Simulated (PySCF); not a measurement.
# A survey of ¹⁷O NMR shifts

Isolated molecule, non-relativistic, single conformer, averaged over atoms made equivalent by symmetry, fast rotation or ring inversion. Shielding tensors at PBE0/pcSseg-1 (GIAO); structure optimised with GFN2-xTB; PySCF 2.14.0 with density-fitted response routines.

Shieldings were converted by a linear fit to measured shifts: ¹⁷O (scatter 10.7 ppm rms, 12.2 ppm with the 3 outliers that the fit left out vs liquid water, solution or neat liquid). A few per cent of atoms miss by over 2 rms, more outside the fitted compound classes.

Question: Give the ¹⁷O shifts of `C=CC[P@@](C)(=O)CC`, `C=C(C#C[SiH2]C)[S@@](C)=O`, `C=C[P@@](C)(=O)C(C)C`, `CC(C)/C(Cl)=C/C(=O)Cl`.

Answer: 
```
                 compound      environment  δ (ppm)
       C=CC[P@@](C)(=O)CC       P=O oxygen     45.2
C=C(C#C[SiH2]C)[S@@](C)=O       S=O oxygen     31.0
     C=C[P@@](C)(=O)C(C)C       P=O oxygen     15.9
    CC(C)/C(Cl)=C/C(=O)Cl  carbonyl oxygen    484.3
```

Question: Order these by ¹⁷O shift, lowest first.
A. CC[C@H]1C[P@](C)(=O)C1
B. C=CP(=O)(CC)CC
C. C=C[Si@@H]1C[C@](C)(C=O)S1

Answer: B (16.2 ppm, P=O oxygen), A (78.6 ppm, P=O oxygen), C (461.7 ppm, aldehyde oxygen).

Run times: 7 timed runs behind this (PBE0/pcSseg-1 NMR shielding; inputs of 17 to 21 atoms) needed 44 s to 2.2 min of wall time each (median 91 s), on one thread of various AMD EPYC and Arm Neoverse processors (where recorded). Some hosts were shared, so the times are rough.
